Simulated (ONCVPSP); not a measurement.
## Logarithmic derivatives: Np (Z = 93), ONCV

- Element: neptunium
- Generator: ONCVPSP 4.0.1
- Type: optimised norm-conserving Vanderbilt (ONCV)
- Functional: PBE
- Relativity: scalar-relativistic
- Frozen core: [Xe] 4f14
- Valence charge: 25
- Reference configuration: 5d10 5f4 6s2 6p6 6d1 7s2
- Partial waves: 6s+7s: rc 2.35 bohr, ncon 3, nbas 7, qcut 6.3 1/bohr, 2 projectors; 6p: rc 2.60 bohr, ncon 4, nbas 7, qcut 5 1/bohr, 2 projectors, debl 3 Ha; 5d+6d: rc 1.45 bohr, ncon 3, nbas 8, qcut 11.2 1/bohr, 3 projectors, debl 0.6 Ha; 5f: rc 1.45 bohr, ncon 5, nbas 9, qcut 10.7 1/bohr, local
- Local potential: the f channel
- Core correction: Teter function, fcfact 4.5, rcfact 1.3

The phase is arctan(r·R′/R) of the radial function R(r), unwrapped; energies in Ha, scanned from -5 to 5 Ha. A pole is an energy at which the radial function vanishes at the test radius. The pseudo phase is shifted by a multiple of π to meet the all-electron one at the reference energy, and phase errors are pseudo minus all-electron; the curves can meet again beyond the range given. Levels narrower than the energy grid can be missing from the lists of poles.

Q: For each channel, where are the poles, and over which energies does the pseudopotential scatter like the atom?

A:

```json
{"channel": "s", "radius (bohr)": "2.39", "reference energy (Ha)": "-0.16", "poles, all-electron": "-1.65, 3.21", "poles, pseudo": "-1.65, 3.12", "unbroken range about the reference energy with phases within 0.05 rad": "below 4.5", "phase error 1 Ha above the reference energy (rad)": "-0.002"}
{"channel": "p", "radius (bohr)": "2.65", "reference energy (Ha)": "-0.88", "poles, all-electron": "-0.62, 3.29", "poles, pseudo": "-0.64, -0.59, 3.28", "unbroken range about the reference energy with phases within 0.05 rad": "below -0.6", "phase error 1 Ha above the reference energy (rad)": "-3.139"}
{"channel": "d", "radius (bohr)": "1.47", "reference energy (Ha)": "-0.08", "poles, all-electron": "-3.39", "poles, pseudo": "-3.39", "unbroken range about the reference energy with phases within 0.05 rad": "the whole range", "phase error 1 Ha above the reference energy (rad)": "+0.000"}
{"channel": "f", "radius (bohr)": "1.47", "reference energy (Ha)": "-0.16", "poles, all-electron": "1.34", "poles, pseudo": "1.38", "unbroken range about the reference energy with phases within 0.05 rad": "below 3.6", "phase error 1 Ha above the reference energy (rad)": "+0.003"}
```

Note: ghosts flagged at negative energy: s at -217.5 eV, p at -16.9 eV; no localised positive-energy state flagged. A true bound ghost makes a file unfit for plane-wave use.

Phases in the p channel:

```tsv
E (Ha)	all-electron	pseudo
-4.96	1.424	1.424
-4.48	1.414	1.414
-4.00	1.401	1.401
-3.52	1.384	1.384
-3.04	1.361	1.361
-2.56	1.327	1.326
-2.08	1.266	1.265
-1.60	1.111	1.109
-1.12	-0.272	-0.278
-0.64	-1.559	-1.574
-0.16	-1.765	-4.904
0.32	-1.990	-5.129
0.80	-2.749	-5.887
1.28	-4.122	-7.264
1.76	-4.467	-7.609
2.24	-4.590	-7.731
2.72	-4.657	-7.798
3.20	-4.704	-7.846
3.68	-4.746	-7.889
4.16	-4.791	-7.938
4.64	-4.854	-8.011
```

The phases are scanned on a grid, which can step over a narrow ghost, so a range of agreement may be shorter than given.

Run time: the ONCVPSP run behind this took 10 s on one thread (processor not recorded).
